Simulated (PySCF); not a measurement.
C₃H₆BNO, SMILES C(#N)CB(O)C. Atoms are numbered in the order given.

```xyz
12

C      2.3428    -0.0680     0.4466
B      0.7957     0.1690     0.2775
O      0.2361     1.3048     0.7517
C     -0.1122    -0.9305    -0.4781
C     -1.5012    -0.4940    -0.5864
N     -2.5672    -0.0428    -0.6088
H      2.8019     0.6586     1.1328
H      2.8356     0.0348    -0.5371
H      2.5674    -1.0886     0.7981
H     -0.7150     1.3785     0.5838
H      0.3000    -1.1272    -1.4816
H     -0.0631    -1.8849     0.0723
```
Charge 0, spin multiplicity 1.

Coordinates come from a ωB97X-D3(BJ)/def2-SVP optimisation. The structure was generated by enumeration, and PubChem lists no compound with its InChIKey, so it may never have been made. One conformer was computed; it need not be the lowest.

These are PBE0/def2-TZVP (PySCF) values and carry that method's errors.

ESP charges are fitted to the potential on shells at 1.4 to 2.0 van der Waals radii. Atomic charges (e):

| atom | IAO | ESP fit | meta-Löwdin |
|---|---|---|---|
| C1 | -0.60 | (withheld) | -0.48 |
| B2 | 0.45 | 0.83 | 0.37 |
| O3 | -0.51 | -0.67 | -0.48 |
| C4 | -0.48 | -0.82 | -0.37 |
| C5 | 0.14 | (withheld) | 0.11 |
| N6 | -0.27 | (withheld) | -0.25 |
| H7 | 0.17 | 0.21 | 0.13 |
| H8 | 0.17 | 0.18 | 0.14 |
| H9 | 0.16 | 0.18 | 0.13 |
| H10 | 0.38 | 0.42 | 0.36 |
| H11 | 0.20 | (withheld) | 0.17 |
| H12 | 0.20 | (withheld) | 0.17 |

Problem. Fill in the missing entries. (The exact figures need the calculation; the answer reports its results.)

Solution. 
- C1, ESP fit: -0.80
- C5, ESP fit: 0.48
- N6, ESP fit: -0.51
- H11, ESP fit: 0.25
- H12, ESP fit: 0.25

Computed Mayer and Wiberg (Löwdin basis) orders of the bonds:
| bond | Mayer | Wiberg |
|---|---|---|
| C1–B2 | 1.06 | 1.31 |
| B2–O3 | 1.47 | 2.04 |
| B2–C4 | 0.96 | 1.11 |
| C4–C5 | 1.02 | 1.31 |
| C5–N6 | 3.06 | 3.31 |
| C1–H7 | 0.95 | 0.86 |
| C1–H8 | 0.93 | 0.85 |
| C1–H9 | 0.94 | 0.86 |
| O3–H10 | 0.85 | 0.92 |
| C4–H11 | 0.92 | 0.78 |
| C4–H12 | 0.91 | 0.78 |
